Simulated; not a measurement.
Reaction (redistribution): `SB[SiH2][SeH]` + `CC[SiH3]` → `[SiH3]C[SeH]` + `C[SiH2]BS`

Isolated molecules relaxed with PBE0-D4/def2-TZVP; ΔE leaves out vibrations. CCSD(T)/CBS adds triple-zeta CCSD(T) − MP2 to the extrapolated MP2 energy (def2 sets, frozen cores). DFT in def2-TZVPP. For Se outer-core shells are correlated without core-valence functions, which leaves a few kJ/mol of doubt a bond. Scalar relativity is left out up to krypton. Each species was taken in one conformer, which may not be the lowest.

`SB[SiH2][SeH]`:

```xyz
9

S     0.056   -0.745    1.924
B    -0.862   -0.535    0.437
Si    0.077    0.240   -1.159
Se    2.256    0.809   -0.747
H    -0.909   -1.254    2.713
H    -2.014   -0.847    0.399
H    -0.683    1.407   -1.688
H     0.177   -0.771   -2.248
H     1.901    1.696    0.369
```

`CC[SiH3]`:

Z-matrix (Å, degrees):
```
C
C 1 1.526
H 1 1.093 2 111.4
H 1 1.093 2 111.6 3 120.1
H 1 1.093 2 111.4 3 -119.8
Si 2 1.876 1 113.4 3 59.9
H 2 1.095 1 110.5 3 -178.6
H 2 1.095 1 110.5 3 -61.7
H 6 1.489 2 110.4 1 -59.6
H 6 1.489 2 110.4 1 59.7
H 6 1.489 2 111.1 1 -180.0
```

`[SiH3]C[SeH]`:

Z-matrix (Å, degrees):
```
Si
C 1 1.874
H 1 1.490 2 110.5
H 1 1.484 2 109.8 3 120.7
H 1 1.487 2 109.2 3 -119.4
Se 2 1.957 1 111.3 3 177.7
H 2 1.090 1 112.8 3 54.0
H 2 1.092 1 110.1 3 -66.6
H 6 1.470 2 95.5 1 -48.6
```

`C[SiH2]BS`:

Cartesian coordinates in Å:
```
C -0.959 -0.616 -1.367
Si 0.489 -0.457 -0.181
B -0.019 0.480 1.520
S 0.823 1.898 2.146
H -1.338 0.367 -1.654
H -0.659 -1.143 -2.276
H -1.776 -1.173 -0.904
H 1.608 0.277 -0.846
H 1.002 -1.818 0.159
H -0.928 0.129 2.214
H 1.756 2.056 1.188
```

```
             level  ΔE (kcal/mol)  difference from CCSD(T)/CBS
         revPBE-D4           15.1                          0.3
           BLYP-D4           14.2                         -0.6
            B97M-V           14.6                         -0.2
           PBE0-D4           15.6                          0.8
        r2SCANh-D4           15.3                          0.5
               PBE           14.6                         -0.2
            revPBE           14.4                         -0.4
RPA@PBE/def2-TZVPP           13.3                         -1.5
       HF/def2-SVP           17.4                          2.6
      MP2/def2-SVP           17.8                          3.0
  CCSD(T)/def2-SVP           17.4                          2.6
     HF/def2-TZVPP           15.5                          0.7
    MP2/def2-TZVPP           14.4                         -0.4
SCS-MP2/def2-TZVPP           14.1                         -0.7
     HF/def2-QZVPP           15.3                          0.5
      HF/CBS(def2)           15.3                          0.5
       CCSD(T)/CBS           14.8                            0
```

Q: What do rigid-rotor, harmonic-oscillator terms from PBE0-D4/def2-TZVP frequencies (298.15 K, 1 bar) make of the CCSD(T)/CBS value? (Best estimate.)

A: The calculation gave: ΔZPE = -1.0 kcal/mol, ΔH = +13.9 kcal/mol, ΔS = 6 J/(mol·K), ΔG = +13.5 kcal/mol. Modes under 50 cm⁻¹ make the entropy rough.

Largest T1 diagnostic among the species: 0.014.

In def2-TZVPP, CCSD(T) changes the Hartree–Fock value by −1.5 kcal/mol (the triples alone add −0.2 kcal/mol) and MP2 changes it by −1.1 kcal/mol. Leaving LDA and LC-ωPBE aside and taking each functional with its dispersion term where it has one, the values, not all of them listed here, spread over 1.4 kcal/mol, from BLYP-D4 to r2SCAN0-D4. LDA lies +0.7 kcal/mol from PBE without D4. From BLYP to BHLYP (50 % exact exchange), in def2-TZVPP and without D4, ΔE moves by +1.4 kcal/mol.

CCSD(T)/CBS has its own doubt, a few kJ/mol and more with outer-core shells, so smaller differences from it don't rank the levels.

Wall-clock times of runs on species here (9 to 11 atoms): revPBE-D4/def2-TZVPP single point (4 runs), 1.7 to 2.7 s each; PBE-D4/def2-TZVPP single point (4 runs), 2.3 to 3.3 s each; CCSD(T)/def2-SVP single point (4 runs), 2.7 to 4.6 s each; r2SCANh-D4/def2-TZVPP single point (4 runs), 4.1 to 6.5 s each; PBE0-D4/def2-TZVP relaxation (4 runs), 15 to 37 s each; PBE0-D4/def2-TZVP vibrational analysis (4 runs), 1.7 to 2.4 min each. They ran on 2 to 4 threads of various AMD EPYC, Arm Neoverse and Intel Xeon processors (where recorded). Some hosts were shared, and the program was a development build.
